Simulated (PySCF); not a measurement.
Molecule: `CCOC[O+](C)C`, [C5H13O2]+.

Bonds (- single, = double, # triple, : aromatic): C1-C2, C2-O3, O3-C4, C4-O5, O5-C6, O5-C7. C1 carries H8, H9, H10; C2 carries H11, H12; C4 carries H13, H14; C6 carries H15, H16, H17; C7 carries H18, H19, H20. Formal charges: O5 +1.

Total charge +1.

Frames of a GFN2-xTB Langevin trajectory at 300 K; GIAO PBE0/pcSseg-1 shieldings in PySCF 2.14, gas phase, non-relativistic; equivalent atoms averaged within each frame.

Shifts are taken against calculated references (same method and geometry level): 13C (186.93 ppm) and 1H (31.72 ppm) vs TMS; 17O (336.08 ppm) vs H2O. The references are static minima.

How do the shifts (ppm) fluctuate along the trajectory?

Answers


```csv
time (fs),C4,C2,C6/C7,C1,O3,O5,H13/H14,H15/H16/H17/H18/H19/H20,H11/H12,H8/H9/H10
250,131.8,83.9,66.3,18.2,147.4,51.2,5.57,4.61,4.55,1.77
425,131.4,80.4,71.8,23.4,159.2,43.0,5.62,4.53,3.70,1.90
625,115.8,93.3,72.1,17.8,140.0,57.2,5.80,4.93,5.32,1.88
800,131.8,67.4,64.5,16.5,128.4,45.6,5.58,4.34,3.93,2.42
1000,141.6,65.2,64.6,16.8,147.1,72.2,5.94,4.20,4.25,1.95
mean of frames,130.5,78.0,67.9,18.6,144.4,53.9,5.70,4.52,4.35,1.98
standard deviation,9.3,11.7,3.8,2.8,11.3,11.6,0.16,0.28,0.63,0.25
```

5 frames give an uncertainty of the mean of about the standard deviation over 2.2 at best, since frames this close in time may not be independent; classical motion lacks zero-point vibration, and the reference would need the same averaging.

Run times: 5 timed runs behind this (PBE0/pcSseg-1 NMR shielding; inputs of 20 atoms) took 15 to 16 s of wall time each (median 16 s), on one thread of Intel Xeon 6975P-C. The hosts were shared with other jobs.
